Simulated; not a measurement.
Gas-phase electronic energies from the program, PBE0-D4/def2-TZVP geometries. CBS: MP2 limit from def2 TZ/QZ plus the TZ coupled-cluster correction, frozen cores. This one scheme is used for every species. Functionals use def2-TZVPP. B3LYP here is the variant with VWN-RPA as its local correlation; programs differ in this. One conformer a species, not always the lowest. Close contacts that the SMILES don't draw, and that count in the energies: H···Al 1.86 Å in `N[SiH2]B[CH2][AlH2]`.

`N[SiH2]B[CH2][AlH2]` + NH₃ → `NB[SiH2]N` + `[CH3][AlH2]`  (ligand exchange at a B–C bond)

CCSD(T)/CBS gives -14.4 kcal/mol.

Task: Another level gave -26.9 kcal/mol. Which?
A. HF/def2-TZVPP
B. PBE-D4/def2-TZVPP
C. B3LYP/def2-TZVPP
D. CCSD/def2-TZVPP

Result: A. HF/def2-TZVPP -26.9, CCSD/def2-TZVPP -17.0, PBE-D4 -11.2, B3LYP -20.4 kcal/mol.

Largest T1 diagnostic among the species: 0.013.

The D4 term adds +3.1 kcal/mol with B3LYP and +1.7 kcal/mol with PBE0; it sums over pairs of atoms, weighted by their polarisabilities, and B3LYP, whose exchange is more repulsive, gets the larger term. In def2-TZVPP, CCSD(T) changes the Hartree–Fock value by +11.8 kcal/mol (the triples alone add +2.0 kcal/mol) and MP2 changes it by +12.3 kcal/mol. From PBE to PBE0 (25 % exact exchange), in def2-TZVPP and without D4, ΔE moves by −0.9 kcal/mol.

CCSD(T)/CBS has its own doubt, a few kJ/mol and more with outer-core shells, so smaller differences from it don't rank the levels.

Wall times of runs on species here (4 to 14 atoms): PBE0-D4/def2-TZVPP single point (4 runs), 0.46 to 4.6 s each; CCSD(T)/def2-TZVPP single point (4 runs), 1.6 s to 14 min each. They ran on 2 to 4 threads of various AMD EPYC and Arm Neoverse processors (where recorded). Some hosts were shared, so the times are rough. The program was a development build.
